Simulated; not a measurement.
The indium ion In7+, 42 electrons, occupied as [Ar] 3d10 4s1.5 4p6 4d6 5s0.5 (fractional occupations, a model configuration).

Calculated with a radial shooting solver on a logarithmic mesh with Libxc functionals: Dirac Kohn-Sham, RPBE, spin-unpolarised, spherical densities, finite nucleus; open shells are shared between the two j in proportion to 2j + 1; Fermi nuclear charge, rms radius 4.6156 fm.

Energy parts (hartree):
| part | energy |
|---|---|
| total | -5866.44011 |
| kinetic | 6164.88559 |
| electron-nucleus | -14050.37059 |
| Hartree | 2174.97564 |
| exchange-correlation | -155.93074 |

Orbitals (lengths in bohr, moments of r in powers of bohr; r(90%) holds 90 % of the orbital's charge):
| orbital | occ. | eigenvalue (hartree) | <r^4> | r(90%) | small-component weight |
|---|---|---|---|---|---|
| 1s1/2 | 2 | -1023.906 | 3.717e-06 | 0.0534 | 3.23e-02 |
| 2s1/2 | 2 | -157.1814 | 0.0006497 | 0.198 | 6.82e-03 |
| 2p1/2 | 2 | -146.8774 | 0.0004204 | 0.178 | 6.84e-03 |
| 2p3/2 | 4 | -139.1282 | 0.0004908 | 0.185 | 6.54e-03 |
| 3s1/2 | 2 | -33.47355 | 0.02932 | 0.512 | 1.96e-03 |
| 3p1/2 | 2 | -29.31947 | 0.02861 | 0.510 | 1.90e-03 |
| 3p3/2 | 4 | -27.91541 | 0.03230 | 0.526 | 1.82e-03 |
| 3d3/2 | 4 | -20.58400 | 0.02794 | 0.507 | 1.71e-03 |
| 3d5/2 | 6 | -20.29578 | 0.02902 | 0.512 | 1.68e-03 |
| 4s1/2 | 1.5 | -8.62157 | 0.8503 | 1.18 | 5.50e-04 |
| 4p1/2 | 2 | -7.21931 | 1.061 | 1.25 | 4.99e-04 |
| 4p3/2 | 4 | -6.94939 | 1.182 | 1.29 | 4.78e-04 |
| 4d3/2 | 2.4 | -4.68747 | 2.095 | 1.49 | 3.71e-04 |
| 4d5/2 | 3.6 | -4.64425 | 2.162 | 1.50 | 3.66e-04 |
| 5s1/2 | 0.5 | -3.23985 | 17.67 | 2.52 | 1.60e-04 |

The highest occupied level is 5s1/2 at -88.161 eV. The electron density at the nucleus is 1.747e+05 e/bohr^3. The density falls to 0.001 e/bohr^3 at r = 2.75 bohr. Summed over all electrons, <r^2> = 17.61 bohr^2, which gives a Langevin (diamagnetic) susceptibility term of -13.9 x 10^-6 cm^3/mol.

The run behind this took 0.15 s on one thread (processor not recorded).
